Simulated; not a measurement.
Reactions of F$_{3}$H$_{3}$Si$_{2}$ (`F[SiH2][SiH](F)F`).

Computed with an electronic-structure code on PBE0-D4/def2-TZVP structures; ΔE is electronic, products minus reactants. CCSD(T)/CBS is the MP2 limit (def2-TZVPP, def2-QZVPP) plus CCSD(T) − MP2 in def2-TZVPP, frozen cores. This one scheme is used for every species, atoms too. DFT in def2-TZVPP. Open shells (•) are unrestricted, without spin–orbit coupling. Spin–orbit coupling would lower the free atoms: a little for F. For Se outer-core shells are correlated without core-valence functions, so the limit isn't a true one: a few kJ/mol of doubt a bond, and 10 to 20 or more in all where bonds break to atoms. Scalar relativity is left out up to krypton. Each species was taken in one conformer, which may not be the lowest.

| reaction | CCSD(T)/CBS(def2) (kJ/mol) |
| --- | --- |
| `F[SiH2][SiH](F)F` → `F[SiH](F)F` + `[SiH2]` | 177 |
| `F[SiH2][SiH](F)F` + CH₄ → `C[SiH](F)[SiH2]F` + H–F | 142 |
| `F[SiH2][SiH](F)F` + `O[SiH2]S` → `F[SiH](F)O[SiH2]S` + `F[SiH3]` | ? |
| `F[SiH2][SiH](F)F` → F• + `F[SiH](F)[SiH2]`• | 621 |
| `F[SiH2][SiH](F)F` + `C=C` → `C=C[SiH2][SiH](F)F` + H–F | 112 |
| `F[SiH2][SiH](F)F` + `S[SiH2]Cl` → `F[SiH](F)S[SiH2]Cl` + `F[SiH3]` | ? |
| `F[SiH2][SiH](F)F` → `F[Si]F` + `F[SiH3]` | 117 |
| `F[SiH2][SiH](F)F` + `O[SiH2][SiH2][SeH]` → `O[SiH2][SiH2][SiH2]F` + `F[SiH](F)[SeH]` | -21 |

Fill in the missing values. (Best estimate.)

The program gave: `F[SiH2][SiH](F)F` + `O[SiH2]S` → `F[SiH](F)O[SiH2]S` + `F[SiH3]`: -163.9 kJ/mol; `F[SiH2][SiH](F)F` + `S[SiH2]Cl` → `F[SiH](F)S[SiH2]Cl` + `F[SiH3]`: -93.3 kJ/mol.

Largest T1 diagnostic: 0.015, for `F[Si]F`.

Wall times of runs on species here (2 to 12 atoms): PBE0-D4/def2-TZVPP single point (18 runs), 0.15 to 4.9 s each on 2 to 4 threads, plus one NVIDIA H100 GPU for one of the runs; PBE0-D4/def2-TZVP vibrational analysis (14 runs), 0.9 s to 2.8 min each on 2 to 4 threads. They ran on various AMD EPYC, Arm Neoverse and Intel Xeon processors (where recorded). Some hosts and some GPUs were shared, so the times are rough. The program was a development build.
